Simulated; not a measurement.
Hg53+, configuration [Ar] 3d9.

Calculated with a radial shooting solver on a logarithmic mesh with Libxc functionals: scalar-relativistic Kohn-Sham, PBE, spin-polarised, spherical densities, finite nucleus; open shells are filled with parallel spins first (spin-orbit coupling, left out, can overturn this in heavy ions); Fermi nuclear charge, rms radius 5.4648 fm.

Energy parts (hartree):
total: -17354.6572
kinetic: 19703.1049
electron-nucleus: -39668.5371
Hartree: 2864.8850
exchange-correlation: -254.1100

Orbitals (lengths in bohr, moments of r in powers of bohr; r(max) is where P^2 peaks):
\begin{tabular}{lrrrr}
orbital & occ. & eigenvalue (hartree) & r(max) & <r^4> \\ \hline
1s up & 1 & -3169.411 & 0.01023 & 3.992e-07 \\
1s down & 1 & -3169.409 & 0.01023 & 3.992e-07 \\
2s up & 1 & -653.3333 & 0.05907 & 0.00005744 \\
2s down & 1 & -653.1681 & 0.05906 & 0.00005741 \\
2p up & 3 & -579.2573 & 0.04897 & 0.00004671 \\
2p down & 3 & -579.1231 & 0.04896 & 0.00004667 \\
3s up & 1 & -233.2104 & 0.1645 & 0.001865 \\
3s down & 1 & -233.0218 & 0.1645 & 0.001867 \\
3p up & 3 & -211.6018 & 0.1634 & 0.001987 \\
3p down & 3 & -211.4139 & 0.1634 & 0.001990 \\
3d up & 5 & -190.2109 & 0.1321 & 0.001437 \\
3d down & 4 & -189.9767 & 0.1322 & 0.001441 \\
4s up & 0 & -116.9947 & 0.3426 & 0.02440 \\
4s down & 0 & -116.9290 & 0.3428 & 0.02444 \\
4p up & 0 & -108.6460 & 0.3518 & 0.02756 \\
4p down & 0 & -108.5818 & 0.3520 & 0.02760 \\
4d up & 0 & -100.1696 & 0.3411 & 0.02663 \\
4d down & 0 & -100.0975 & 0.3413 & 0.02669 \\
4f up & 0 & -93.02125 & 0.2760 & 0.01810 \\
4f down & 0 & -92.93562 & 0.2764 & 0.01817 \\
\end{tabular}

The highest occupied level is 3d down at -5169.5 eV. The density falls to 0.001 e/bohr^3 at r = 0.59 bohr. Spin moment in Bohr magnetons: 1. Summed over all electrons, <r^2> = 0.5905 bohr^2, which gives a Langevin (diamagnetic) susceptibility term of -0.468 x 10^-6 cm^3/mol.

Run time: the run behind this took 0.17 s of wall time on one thread (processor not recorded).
